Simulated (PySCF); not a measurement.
SMILES FCC[Si](Cl)(Cl)Cl (GFN2-xTB optimised geometry):

```
11

F     -2.230    -1.821    -2.793
C     -1.866    -1.159    -1.646
C     -0.348    -1.082    -1.559
Si     0.277    -0.178     0.000
Cl     2.294    -0.178     0.000
Cl    -0.405     1.723     0.000
Cl    -0.405    -1.124     1.649
H     -2.323    -0.167    -1.701
H     -2.294    -1.723    -0.812
H      0.018    -0.581    -2.458
H      0.046    -2.099    -1.590
```

Computed with CAM-B3LYP/def2-TZVP in PySCF.

**Question.** What are the frontier orbital energies and the dipole moment?

**Answer.** HOMO-2 -11.16 eV, HOMO-1 -10.80 eV, HOMO -10.62 eV, LUMO 1.18 eV, LUMO+1 1.72 eV; dipole moment 0.44 D.

On the same geometry PBE/def2-TZVP in PySCF gives HOMO-2 -8.04 eV, HOMO-1 -7.93 eV, HOMO -7.76 eV, LUMO -0.96 eV, LUMO+1 -0.39 eV; dipole moment 0.32 D.

Meta-Löwdin charges at CAM-B3LYP/def2-TZVP: F1 -0.33, C2 0.11, C3 -0.47, Si4 1.00, Cl5 -0.26, Cl6 -0.27, Cl7 -0.27, H8 0.11, H9 0.11, H10 0.14, H11 0.14.
